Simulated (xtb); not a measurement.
Br3Pb, quartet, geometry from GFN2-xTB of the parent state (such geometries of metal compounds can be far from the true shape) (a state made from the parent by changing its charge; the spin is typed, not shown lowest).

The xtb input:
```
$ xtb mol.xyz --gfn 2 --chrg 0 --uhf 3 --json

# file mol.xyz
4

Pb     0.00381371    -0.00015158     0.64375725
Br     0.60057734    -2.35520043    -0.50687391
Br     1.73497476     1.70048433    -0.51263926
Br    -2.34448708     0.65507125    -0.48871810
```

Q: What total energy does GFN2-xTB (xtb 6.7.1) give?

A: -14.470815 Ha

Q: What is the computed partial charges in atom order (GFN2-xTB)?

A: Pb1 0.41, Br2 -0.14, Br3 -0.14, Br4 -0.14
